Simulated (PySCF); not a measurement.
**Substituent chemical shifts**

Parent skeleton `[F:1][CH:2]([F:3])[SiH:4]1[CH2:5][SiH2:6][SiH2:7]1`; one hydrogen on atom 2 is replaced by X. Hydrogens on one atom are averaged.

[PySCF 2.14.0 with density-fitted response routines: GFN2-xTB structure; shieldings: GIAO PBE0/pcSseg-1; one conformer; averaged over atoms made equivalent by symmetry, fast rotation or ring inversion; gas phase; non-relativistic]

Shifts are taken against calculated references (same method and geometry level): ¹⁹F (σ = 170.95 ppm) vs CFCl3; TMS for ¹³C (σ = 186.93 ppm), ²⁹Si (σ = 349.16 ppm), ¹H (σ = 31.72 ppm).

Problem. Give δ (ppm) for X = C2H5, CH2Cl, OCH3, CH2CN, SCH3, CH=NMe, CHF2, COOH, CHO.

Solution. 
```tsv
X	SMILES	F1	C2	F3	Si4	C5	Si6	Si7	H(Si4)	H(C5)
C2H5	CCC(F)(F)[Si@@H]1C[SiH2][SiH2]1	-107.0	137.8	-130.8	-15.4	-1.4	-58.1	-76.5	5.14	0.75
CH2Cl	FC(F)(CCl)[Si@@H]1C[SiH2][SiH2]1	-122.3	137.6	-115.1	-18.8	-2.2	-60.9	-64.6	5.09	0.83
OCH3	COC(F)(F)[Si@@H]1C[SiH2][SiH2]1	-104.0	139.6	-99.2	-18.8	-0.6	-57.2	-68.4	5.08	0.79
CH2CN	N#CCC(F)(F)[Si@@H]1C[SiH2][SiH2]1	-114.0	133.7	-116.7	-13.7	2.4	-57.5	-72.0	5.14	1.40
SCH3	CSC(F)(F)[Si@H]1C[SiH2][SiH2]1	-103.8	145.5	-110.1	-14.7	0.7	-58.0	-73.8	5.10	0.96
CH=NMe	C/N=C\C(F)(F)[Si@H]1C[SiH2][SiH2]1	-134.0	131.5	-124.5	-14.8	-0.8	-56.8	-71.8	5.03	0.74
CHF2	FC(F)C(F)(F)[Si@@H]1C[SiH2][SiH2]1	-142.6	132.1	-142.3	-26.1	-4.1	-56.4	-66.9	5.23	0.93
COOH	O=C(O)C(F)(F)[Si@@H]1C[SiH2][SiH2]1	-139.1	128.1	-145.1	-7.5	-0.2	-56.2	-71.2	5.10	0.87
CHO	O=CC(F)(F)[Si@@H]1C[SiH2][SiH2]1	-155.7	131.4	-135.6	-17.5	-1.6	-56.5	-68.5	5.06	0.84
```

Problem. Which position responds most, and to which substituents?

Solution. F1: from -155.7 ppm with CHO to -103.8 ppm with SCH3.

Unscaled 19F shifts against computed CFCl3 carry errors that often reach 10 to 50 ppm.

Timing: 9 timed runs behind this (PBE0/pcSseg-1 NMR shielding; inputs of 17 to 21 atoms) took 71 s to 1.8 min of wall time each (median 82 s), on one thread of various Arm Neoverse processors. The hosts were shared with other jobs.
